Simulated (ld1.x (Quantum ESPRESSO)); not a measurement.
An odd input for ld1.x (Quantum ESPRESSO) 7.5 (osmium (Os))

Command:

```bash
ld1.x < Os.in > Os.out
```

Input:

```
&input
   title='Os', zed=76., rel=1, dft='PBE', iswitch=3,
   config='[Xe] 4f14 5d6 6s2 6p0',
   nld=3, rlderiv=2.35, eminld=-6.0, emaxld=5.0, deld=0.02
 /
 &inputp
   pseudotype=2, tm=.true., lloc=1,
   nlcc=.false.,
   file_pseudopw='Os.UPF', file_wfcaegen='ae.wfc', file_wfcncgen='nc.wfc', file_beta='beta', file_chi='chi'
 /
3
6S  1  0   2.00   0.30  1.85  1.85  0.0
5D  3  2   6.00   0.00  2.15  2.15  0.0
5P  2  1   6.00   0.00  1.25  1.25  0.0
 &test
   configts(1)='5p6 5d6 6s2 6p0'
 /
```

This is an input that runs to its end, with one change: an energy typed for the occupied state 6S. The unchanged file is no sound one. Note: ghost state, extra bound levels that the all-electron valence spectrum of the same l lacks: s at -7.4 eV. A true bound ghost makes a file unfit for plane-wave use.

How does the run end?

The program refuses the input: "ld1_readin: unbound states must be empty".

```
Program LD1 v.7.5

 %%%%%%%%%%%%%%%%%%%%%%%%%%%%%%%%%%%%%%%%%%%%%%%%%%%%%%%%%%%%%%%%%%%%%%%%%%%%%%
     Error in routine ld1_readin (1):
     unbound states must be empty
 %%%%%%%%%%%%%%%%%%%%%%%%%%%%%%%%%%%%%%%%%%%%%%%%%%%%%%%%%%%%%%%%%%%%%%%%%%%%%%

     stopping ...
```
